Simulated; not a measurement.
Results of a calculation; reference values are marked as such.
All-electron atom: U III in [Rn] 5f0.5 7s1 7p2.5 (fractional occupations, a model configuration). Level of theory: Dirac Kohn-Sham, PBE, spin-unpolarised, spherical densities, finite nucleus; open shells fill j = l - 1/2 first; Fermi nuclear charge, rms radius 5.8571 fm (a radial shooting solver on a logarithmic mesh with Libxc functionals).

Spin-orbit splittings of the eigenvalues, e(l+1/2) - e(l-1/2), with zeta = 2 splitting/(2l+1) and mean radii in bohr:

shell  occ.  splitting (eV)  zeta (eV)  <r> j=l-1/2  <r> j=l+1/2
2p        6            3826       2551      0.04577      0.05599
3p        6           881.6      587.7       0.1382       0.1566
3d       10           178.9      71.56       0.1351       0.1405
4p        6           229.9      153.3       0.3183       0.3548
4d       10           42.30      16.92       0.3516       0.3625
4f       14           11.02      3.150       0.3519       0.3573
5p        6           54.69      36.46       0.6933       0.7708
5d       10           8.243      3.297       0.8595       0.8861
5f      0.5           1.088     0.3108        1.250        1.272
6p        6           10.70      7.133        1.553        1.739
7p      2.5           1.973      1.315        3.549        3.901

Time and hardware: the run behind this took 0.2 s on one thread (processor not recorded).
